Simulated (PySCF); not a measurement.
The vertical singlet excitations below were computed for one of the candidates. Computed with TDDFT CAM-B3LYP/def2-SVPD, vertical, gas phase, core orbitals frozen in the response (PySCF 2.14.0, density-fitted response routines). Geometries: GFN2-xTB, one conformer each.

```tsv
state	λ (nm)	f
S1	210.7	0.0003
S2	181.3	0.022
S3	171.9	0.0038
S4	159.9	0.016
S5	158.6	0.0046
S6	158.2	0.038
S7	151.8	0.014
S8	150.6	0.0049
```

Triplets computed (Tamm–Dancoff): 5.40, 6.15, 6.27 eV.

Question: Which structure fits?
A. `OC[C@@H](C)[SiH2][SiH3]`
B. `C(C[SiH2]C[SiH3])O`
C. `CC(=O)O[SiH2]CCl`
D. `Cl[SiH]1OCCCO1`
E. `[SiH2](O[SiH3])CCC`

Answer: C. Its S1, at 5.88 eV, is the lowest among the candidates; the nearest of the others has S1 at 6.97 eV. S1 is HOMO-1→LUMO+1 (77%), HOMO-1→LUMO (13%). S1 has the pattern of n→π* at C=O. At the same level the other candidates give, for their lowest levels:
- `CCC[SiH2]O[SiH3]`: 174 nm (f 0.002); 170 nm (f 0.009); 160 nm (f 0.002); 154 nm (f 0.003); 149 nm (f 0.010); T1 6.86 eV; HOMO -9.34, LUMO 0.93 eV
- `C[C@H](CO)[SiH2][SiH3]`: 178 nm (f 0.001); 177 nm (f 0.019); 165 nm (f 0.021); 163 nm (f 0.008); 161 nm (f 0.017); T1 6.26 eV; HOMO -9.02, LUMO 0.95 eV
- `Cl[SiH]1OCCCO1`: 157 nm (f 0.016); 156 nm (f 0.003); 150 nm (f 0.001); 148 nm (f 0.002); 147 nm (f 0.038); T1 7.70 eV; HOMO -9.75, LUMO 1.06 eV
- `OCC[SiH2]C[SiH3]`: 172 nm (f 0.007); 158 nm (f 0.003); 155 nm (f 0.002); 154 nm (f 0.030); 152 nm (f 0.013); T1 6.91 eV; HOMO -9.40, LUMO 0.92 eV

Conformer computed: `[CH3:1][C:2](=[O:3])[O:4][SiH2:5][CH2:6][Cl:7]`: C1–C2–O4–Si5 -178°, C2–O4–Si5–C6 179°, O4–Si5–C6–Cl7 -68°.

Timing: 5 timed runs behind this (TDDFT CAM-B3LYP/def2-SVPD; inputs of 14 to 18 atoms) needed 37 to 97 s of wall time each (median 56 s), on one thread of various Arm Neoverse processors (where recorded). Some hosts were shared, so the times are rough.
